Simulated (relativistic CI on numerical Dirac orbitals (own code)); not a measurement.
# Inner-shell lines of Rn LIII

Calculated at this level of theory: Dirac-Coulomb-Breit CI, separate exchange-only KLI orbitals for each configuration, QED by a radiative potential, valence Slater integrals scaled by 0.9 (own radial code, finite nucleus).

Configuration list (outside the closed core [Ar]): 3d10 4s2 4p4, 3d9 4s2 4p5, 3d9 4s2 4p4 4f, 3d9 4s2 4p4 5p, 3d10 4s 4p5, 3d9 4s 4p5 4f, 3d9 4s 4p5 5p. Levels of other configurations are missing.

The table holds the strongest lines. The upper levels have an inner-shell vacancy. Auger decay, open to those above the ionisation limit, is not computed, and radiative decays to configurations outside the model are missing too. Absolute energies can be off by a few tenths of a per cent, and at this charge the scaling can make term splittings too narrow, so close lines can change order. LS names give the leading component, which can be well under half, for lower levels too. Brackets number the levels in order of energy.

```tsv
λ (Å)	Upper	Lower	A (s⁻¹)	gA (s⁻¹)
4.09224	3d9 4s2 4p4 4f 3D°_3 [82]	3d10 4s2 4p4 3P_2 [1]	3.96e+14	2.77e+15
4.09114	3d9 4s 4p5 4f 3D_3 [354]	3d10 4s 4p5 3P°_2 [5]	3.38e+14	2.37e+15
4.09074	3d9 4s2 4p4 4f 3D°_1 [85]	3d10 4s2 4p4 1S_0 [2]	3.93e+14	1.18e+15
4.09038	3d9 4s2 4p4 4f 3P°_2 [83]	3d10 4s2 4p4 3P_2 [1]	3.99e+14	2.00e+15
4.09024	3d9 4s 4p5 4f 1D_2 [363]	3d10 4s 4p5 1P°_1 [6]	4.11e+14	2.06e+15
4.09024	3d9 4s2 4p4 4f 3D°_2 [212]	3d10 4s2 4p4 3P_1 [3]	4.04e+14	2.02e+15
4.09009	3d9 4s2 4p4 4f 3P°_1 [84]	3d10 4s2 4p4 3P_2 [1]	3.97e+14	1.19e+15
4.08999	3d9 4s2 4p4 4f 1F°_3 [215]	3d10 4s2 4p4 1D_2 [4]	4.01e+14	2.81e+15
4.08917	3d9 4s2 4p4 4f 3P°_1 [216]	3d10 4s2 4p4 1D_2 [4]	4.14e+14	1.24e+15
4.08902	3d9 4s 4p5 4f 3P_1 [359]	3d10 4s 4p5 3P°_2 [5]	3.87e+14	1.16e+15
4.08818	3d9 4s 4p5 4f 3D_1 [365]	3d10 4s 4p5 1P°_1 [6]	4.05e+14	1.22e+15
4.08742	3d9 4s 4p5 4f 3D_1 [492]	3d10 4s 4p5 3P°_1 [9]	4.13e+14	1.24e+15
4.08741	3d9 4s 4p5 4f 3D_1 [490]	3d10 4s 4p5 3P°_0 [8]	4.09e+14	1.23e+15
4.08727	3d9 4s 4p5 4f 3D_2 [493]	3d10 4s 4p5 3P°_1 [9]	4.13e+14	2.07e+15
4.087	3d9 4s2 4p4 4f 3D°_1 [214]	3d10 4s2 4p4 3P_1 [3]	4.00e+14	1.20e+15
4.08689	3d9 4s2 4p4 4f 1D°_2 [217]	3d10 4s2 4p4 1D_2 [4]	4.07e+14	2.04e+15
4.08685	3d9 4s2 4p4 4f 3D°_1 [377]	3d10 4s2 4p4 3P_0 [7]	4.18e+14	1.26e+15
4.08605	3d9 4s 4p5 4f 3P_2 [362]	3d10 4s 4p5 3P°_2 [5]	2.17e+14	1.09e+15
3.93476	3d9 4s2 4p4 4f 3P°_1 [122]	3d10 4s2 4p4 3P_2 [1]	6.42e+14	1.93e+15
3.93315	3d9 4s2 4p4 4f 3D°_1 [312]	3d10 4s2 4p4 3P_1 [3]	3.56e+14	1.07e+15
3.93301	3d9 4s2 4p4 4f 3D°_3 [124]	3d10 4s2 4p4 3P_2 [1]	4.34e+14	3.04e+15
3.93283	3d9 4s 4p5 4f 3D_3 [419]	3d10 4s 4p5 3P°_2 [5]	4.03e+14	2.82e+15
3.93281	3d9 4s2 4p4 4f 3F°_2 [125]	3d10 4s2 4p4 3P_2 [1]	4.01e+14	2.00e+15
3.93271	3d9 4s2 4p4 4f 1P°_1 [131]	3d10 4s2 4p4 1S_0 [2]	6.40e+14	1.92e+15
3.93203	3d9 4s2 4p4 4f 1F°_3 [336]	3d10 4s2 4p4 1D_2 [4]	6.15e+14	4.30e+15
3.93176	3d9 4s2 4p4 4f 3G°_3 [127]	3d10 4s2 4p4 3P_2 [1]	1.42e+14	9.95e+14
3.93175	3d9 4s 4p5 4f 1D_2 [438]	3d10 4s 4p5 1P°_1 [6]	6.65e+14	3.32e+15
3.9317	3d9 4s 4p5 4f 3D_1 [420]	3d10 4s 4p5 3P°_2 [5]	3.73e+14	1.12e+15
3.93166	3d9 4s 4p5 4f 3F_2 [421]	3d10 4s 4p5 3P°_2 [5]	2.37e+14	1.18e+15
3.93054	3d9 4s 4p5 4f 1P_1 [439]	3d10 4s 4p5 1P°_1 [6]	6.68e+14	2.00e+15
3.93051	3d9 4s2 4p4 4f 3D°_2 [320]	3d10 4s2 4p4 3P_1 [3]	5.56e+14	2.78e+15
3.92932	3d9 4s 4p5 4f 3F_2 [423]	3d10 4s 4p5 3P°_2 [5]	3.16e+14	1.58e+15
3.92796	3d9 4s2 4p4 4f 1P°_1 [342]	3d10 4s2 4p4 1D_2 [4]	5.84e+14	1.75e+15
3.92742	3d9 4s2 4p4 4f 1D°_2 [343]	3d10 4s2 4p4 1D_2 [4]	6.40e+14	3.20e+15
3.92738	3d9 4s2 4p4 4f 3D°_1 [482]	3d10 4s2 4p4 3P_0 [7]	6.91e+14	2.07e+15
```

The run behind this needed 1.4 s of wall time on one thread (processor not recorded).
